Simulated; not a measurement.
Harmonic frequencies (cm⁻¹) at PBE0-D4/def2-TZVP from the program: 23, 55, 58, 76, 78, 159, 173, 299, 554, 719, 720, 959, 960, 972, 973, 1348, 1349, 1475, 1475, 1479, 1479, 3061, 3062, 3146, 3146, 3148, 3148.

Each molecule was computed in one conformer, which needn't be the lowest.

**Question.** Which molecule is it?
A. `C[CH](C)[MgH]`
B. `C[O][Mg][O][SiH3]`
C. `C[S][Mg][S]C`
D. `C[S][Mg][O][SiH3]`

**Answer.** C.

Wall-clock times of runs on species here: PBE0-D4/def2-TZVP vibrational analysis (4 runs), 80 s to 5.2 min each. They ran on 2 to 4 threads of various AMD EPYC, Arm Neoverse and Intel Xeon processors, plus one NVIDIA H100 GPU for one of the runs. Shared hosts and GPUs; development build.
